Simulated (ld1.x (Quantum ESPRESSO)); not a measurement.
# Configuration tests for Ag (Z = 47) (RRKJ)

- Element: silver (Ag)
- Generator: ld1.x (Quantum ESPRESSO) 7.5
- Type: norm-conserving RRKJ (Kleinman–Bylander form)
- Functional: PBE
- Relativity: scalar-relativistic
- Frozen core: [Ar] 3d10
- Valence charge: 19
- Reference configuration: 4s2 4p6 4d10 5s0 5p1
- Partial waves: 4p (bound): rc 1.35 bohr; 4d (bound): rc 1.25 bohr; 4s (bound): rc 1.25 bohr
- Local potential: the s channel
- Core correction: a·sin(br)/r model core inside 1.05 bohr
- rho0: 0.005

Occupied shells without a wave of their own: 5p. They enter only through the test configuration that unscreens the potential, and ld1.x also counts them in the model core charge.

Energies are relative to the spin-unpolarised reference configuration 4s2 4p6 4d10 5s0 5p1; without spin polarisation the order of configurations can differ from experiment.

ld1.x takes every shell without a wave as core, so the model core holds the 5p electrons as well and exchange and correlation see them twice. This cancels in the reference configuration, but the file is broken for other ones, and its errors say nothing about a proper core correction.

| valence configuration | charge | ΔE all-electron (eV) | error AE − PS (meV) |
| --- | --- | --- | --- |
| 4s2 4p6 4d10 5s1 5p0 | 0 | -3.866 | +409 |
| 4s2 4p6 4d10 5s0 5p0 | +1 | 3.891 | -238 |
| 4s2 4p6 4d9 5s0 5p0 | +2 | 26.005 | -444 |
| 4s2 4p6 4d10 5s0.5 5p0 | +0.5 | -0.849 | +136 |
| 4s2 4p6 4d9 5s2 5p0 | 0 | 0.211 | +1110 |
| 4s2 4p6 4d9 5s1 5p1 | 0 | 4.706 | +667 |
| 4s2 4p5 4d10 5s1 5p0 | +1 | 61.379 | +557 |

Levels in the configuration 4s2 4p5 4d10 5s1 5p0:

```
level  all-electron (eV)  pseudo (eV)
   4s           -109.218     -108.995
   4p            -72.441      -72.209
   4d            -20.108      -19.925
   5s            -12.879      -13.698
```

Cost: the run behind this took 1.4 s of wall time on one thread (processor not recorded).
